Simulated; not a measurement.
One change: `C#[C][Ga]([F])[F]` becomes `C[O][Ga]([F])[F]`.

PBE0-D4/def2-TZVP geometries, multiplicity 1. Each molecule was computed in one conformer, which needn't be the lowest.

Scalar relativity is left out up to krypton.

```json
{"property": "size of the dipole moment (ωB97M-V/def2-TZVPP) / D", "`C#[C][Ga]([F])[F]`": "3.19"}
{"property": "size of the dipole moment (B3LYP/def2-TZVPP) / D", "`C#[C][Ga]([F])[F]`": "3.22"}
{"property": "zero-point energy (PBE0-D4/def2-TZVP) / kJ/mol", "`C#[C][Ga]([F])[F]`": "60.1"}
{"property": "HOMO energy (B3LYP/def2-TZVPP) / eV", "`C#[C][Ga]([F])[F]`": "-8.89"}
{"property": "size of the dipole moment (PBE/def2-TZVPP) / D", "`C#[C][Ga]([F])[F]`": "3.05"}
{"property": "LUMO energy (PBE/def2-TZVPP) / eV", "`C#[C][Ga]([F])[F]`": "-2.59"}
```

What does the change do to each property? (Best estimate.)

The calculation gave: 
| property | `C[O][Ga]([F])[F]` | shift |
| --- | --- | --- |
| size of the dipole moment (ωB97M-V/def2-TZVPP) / D | 2.21 | -0.98 |
| size of the dipole moment (B3LYP/def2-TZVPP) / D | 2.29 | -0.93 |
| zero-point energy (PBE0-D4/def2-TZVP) / kJ/mol | 120.8 | 60.7 |
| HOMO energy (B3LYP/def2-TZVPP) / eV | -8.52 | 0.37 |
| size of the dipole moment (PBE/def2-TZVPP) / D | 2.21 | -0.84 |
| LUMO energy (PBE/def2-TZVPP) / eV | -2.68 | -0.09 |

With PBE0 the HOMO rises by 0.41 eV and the LUMO rises by 0.08 eV, so the gap narrows by about 0.33 eV. PBE moves the HOMO by 0.71 eV and ωB97M-V by 0.28 eV. The zero-point energy changes by 60.7 kJ/mol with +6 modes. Dipoles are sizes alone; their direction can turn.

B3LYP here is the variant with VWN-RPA as its local correlation; programs differ in this.

Positive LUMOs are unbound, so they and the gaps depend on the basis.

Wall times of runs on species here (6 to 8 atoms): PBE0-D4/def2-TZVPP single point (2 runs), 2.1 to 7 s each; B97M-V/def2-TZVPP single point (2 runs), 6 to 15 s each; wB97M-V/def2-TZVPP single point (2 runs), 8 to 22 s each; PBE0-D4/def2-TZVP relaxation (2 runs), 21 s to 2 min each; PBE0-D4/def2-TZVP vibrational analysis (2 runs), 70 s to 5.2 min each. They ran on 4 threads (processor not recorded). The program was a development build.
